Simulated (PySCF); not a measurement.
Here is a job for PySCF.
```python
from pyscf import gto, scf, dft

mol = gto.Mole()
mol.atom = '''
    N    -1.090199    0.195504    0.263220
    C     0.048134   -0.049398    0.013786
    O     1.145452   -0.105508   -0.338827
    H    -1.821018   -0.228081    0.785354
'''
mol.basis = '6-31g*'
mol.charge = 0
mol.spin = 0
mol.verbose = 4
mol.build()

mf = dft.RKS(mol)
mf.xc = 'pbe0'
mf.disp = 'd3bjm'
mf.kernel()
```

### Question
Estimate the HOMO-LUMO gap that PBE0-D3BJM/6-31G* run with PySCF returns for this input.

### Answer
9.41 eV

### Question
Estimate the nuclear repulsion energy that PBE0-D3BJM/6-31G* returns for this input.

### Answer
59.9963 Eh

### Question
Estimate the Mulliken (on the basis functions themselves) charges in atom order that PBE0-D3BJM/6-31G* returns for this input.

### Answer
N1 -0.64, C2 0.61, O3 -0.36, H4 0.39
